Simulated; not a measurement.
Results of a calculation; reference values are marked as such.
Ce3+, configuration [Xe] 4f1.

Level of theory: scalar-relativistic Kohn-Sham, PBE, spin-polarised, spherical densities, finite nucleus; open shells are filled with parallel spins first (spin-orbit coupling, left out, can overturn this in heavy ions); Fermi nuclear charge, rms radius 4.8771 fm (a radial shooting solver on a logarithmic mesh with Libxc functionals).

Energy parts (hartree):
total: -8858.7091
kinetic: 9388.6410
electron-nucleus: -21410.3450
Hartree: 3371.5794
exchange-correlation: -208.5844

Orbitals (lengths in bohr, moments of r in powers of bohr; r(90%) holds 90 % of the orbital's charge):
orbital  occ.  eigenvalue (hartree)  r(90%)   <1/r>      <r>
1s down     1             -1480.635  0.0443   63.34  0.02457
1s up       1             -1480.635  0.0443   63.34  0.02457
2s up       1             -237.8082   0.163   14.60   0.1052
2s down     1             -237.8081   0.163   14.60   0.1052
2p down     3             -213.0837   0.150   13.83  0.09236
2p up       3             -213.0837   0.150   13.83  0.09236
3s up       1             -51.89250   0.409   5.300   0.2787
3s down     1             -51.88306   0.409   5.301   0.2786
3p up       3             -44.02789   0.414   5.018   0.2767
3p down     3             -44.01850   0.414   5.019   0.2767
3d up       5             -32.85307   0.396   4.760   0.2536
3d down     5             -32.84576   0.396   4.761   0.2536
4s up       1             -11.20094   0.915   2.211   0.6373
4s down     1             -11.17311   0.915   2.211   0.6372
4p up       3              -8.63349   0.981   2.039   0.6748
4p down     3              -8.60529   0.981   2.040   0.6746
4d up       5              -4.93720    1.12   1.778   0.7440
4d down     5              -4.90860    1.12   1.779   0.7440
5s up       1              -2.34814    2.15  0.8816    1.501
5s down     1              -2.33009    2.15  0.8784    1.505
5p up       3              -1.69422    2.47  0.7623    1.712
5p down     3              -1.68028    2.48  0.7588    1.719
4f up       1              -1.06467    1.80   1.234    1.056
4f down     0              -1.03902    1.82   1.229    1.065
5d up       0              -0.87302    3.47  0.5489    2.334
5d down     0              -0.86570    3.48  0.5454    2.347
6s up       0              -0.76178    4.74  0.3816    3.368
6s down     0              -0.75762    4.75  0.3806    3.377

The highest occupied level is 4f up at -28.971 eV. Summed over all electrons, <r^2> = 38.36 bohr^2, which gives a Langevin (diamagnetic) susceptibility term of -30.4 x 10^-6 cm^3/mol. The density falls to 0.001 e/bohr^3 at r = 3.46 bohr. Spin moment in Bohr magnetons: 1. The spin density at the nucleus is 0.085 e/bohr^3 (1s 0.002, 2s -0.049, 3s -1.308, 4s -0.252, 5s 1.692). For comparison, the ionisation energy in NIST's Atomic Spectra Database is 36.91 eV (semi-empirical). In exact Kohn-Sham theory the highest level is minus the ionisation energy, but local and semilocal functionals leave it too shallow, through self-interaction and a potential that decays too fast; potentials with the right tail come closer.

Time and hardware: the run behind this needed 0.17 s on one thread (processor not recorded).
